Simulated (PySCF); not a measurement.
Calculation: ωB97X-D3(BJ)/def2-TZVP // PBE0-D3(BJ)/def2-SVP (PySCF). All species are isolated molecules in the gas phase. One relaxed conformer stands for a flexible species; it need not be the lowest. Excitations are Tamm–Dancoff values on a coarser integration grid. The basis has no diffuse functions, so Rydberg states are missing or too high.

Reference species (SMILES): `Oc1cccc(C(F)(F)F)c1` (H–O–C–C torsion 180°) (neutral, multiplicity 1).

The S1 excitation (TDA) is 5.27 eV and the HOMO–LUMO gap comes out as 10.24 eV.

Changed species: `Oc1ccccc1C(F)(F)F` (H–O–C–C torsion 0°).

Question: Predict the effect on the S1 excitation (TDA) and HOMO–LUMO gap.

Answer: the S1 excitation (TDA) goes up by 0.04 eV, to 5.31 eV; the HOMO–LUMO gap increases by 0.08 eV, to 10.32 eV.
